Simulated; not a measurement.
Species: Np44+. Configuration: [Kr] 4d10 4f3. Calculated with a radial shooting solver on a logarithmic mesh with Libxc functionals: Dirac Kohn-Sham, PBE, spin-unpolarised, spherical densities, point nucleus; open shells are shared between the two j in proportion to 2j + 1.

Spin-orbit splittings of the eigenvalues, e(l+1/2) - e(l-1/2), with zeta = 2 splitting/(2l+1) and mean radii in bohr:

shell  occ.  splitting (eV)  zeta (eV)  <r> j=l-1/2  <r> j=l+1/2
2p        6            4043       2695      0.04493      0.05530
3p        6           945.9      630.6       0.1352       0.1533
3d       10           190.9      76.38       0.1321       0.1375
4p        6           285.1      190.1       0.2956       0.3252
4d       10           56.11      22.45       0.3146       0.3227
4f        3           16.77      4.792       0.2955       0.2990
5p        0           111.9      74.58       0.5384       0.5780

The calculation behind this needed 0.15 s on one thread (processor not recorded).
